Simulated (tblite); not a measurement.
Start geometry of `C#CC[P@@]1(=O)C[C@H]1C` from a force field or distance geometry (Å):
```
atom  x, y, z in Å
C1     3.5323    1.0122   -0.1560
C2     2.4927    0.6342    0.3828
C3     1.2929    0.1609    1.0719
P4     0.3180   -0.8260   -0.0676
O5     1.0729   -1.6903   -1.0315
C6    -1.2688   -1.4247    0.5993
C7    -1.3782   -0.3887   -0.4987
C8    -1.8746    0.9686   -0.0930
H9     4.4210    1.3466   -0.6211
H10    0.7000    1.0461    1.4312
H11    1.5786   -0.4391    1.9566
H12   -1.4899   -2.4867    0.4206
H13   -1.5773   -1.0589    1.6348
H14   -1.8374   -0.8306   -1.4264
H15   -2.7683    0.9103    0.5542
H16   -2.1345    1.5312   -1.0098
H17   -1.0863    1.5470    0.4407
```

Problem. What comes out of this run: GFN2-xTB geometry optimisation, gas phase in tblite 0.8.0?

Solution. 
```
atom  x, y, z in Å
C1     2.808    1.428   -0.368
C2     2.182    0.722    0.368
C3     1.388   -0.132    1.220
P4     0.350   -1.188    0.122
O5     1.038   -2.240   -0.636
C6    -1.347   -1.358    0.734
C7    -1.155   -0.369   -0.468
C8    -1.525    1.074   -0.251
H9     3.375    2.047   -0.997
H10    0.765    0.454    1.896
H11    2.033   -0.806    1.792
H12   -1.879   -2.275    0.521
H13   -1.652   -0.897    1.662
H14   -1.515   -0.770   -1.412
H15   -2.610    1.184   -0.251
H16   -1.116    1.698   -1.043
H17   -1.147    1.441    0.700
```

The energy falls by 52.1 kJ/mol over 143 L-BFGS steps, the largest force on an atom goes from 3.30 to 0.010 eV/Å, and the atoms move by 0.629 Å rms after alignment. The bond that changes most is C6–H13 (sp3 carbon bound to phosphorus to methylene hydrogen), which shortens by 0.060 Å. Bonds longer at the end by more than 0.005 Å: 3 of 17; shorter: 13. Among the angles that change most is P4–C7–C8, from 117.7° to 126.2°. Among the dihedrals that turn most is H11–C3–P4–C6, from 62° to 104°. Rotational constants go from 3031, 1177, 1006 to 2336, 1448, 1092 MHz. The orientation of the end geometry is arbitrary; only internal coordinates are fixed.

On one thread, Intel Xeon at 2.50 GHz (x86_64), shared host with 64 logical CPUs at a one-minute load of 61, this took 11 s wall, 3.6 s CPU.

Its GFN2-xTB frequencies are all real (lowest 30 cm⁻¹). The numbers are those of one conformer. 3 starts were optimised and ended at 0.00, 0.11 and 11.62 kcal/mol (GFN2-xTB); the lowest of these is shown.

All values are computed, not measured.
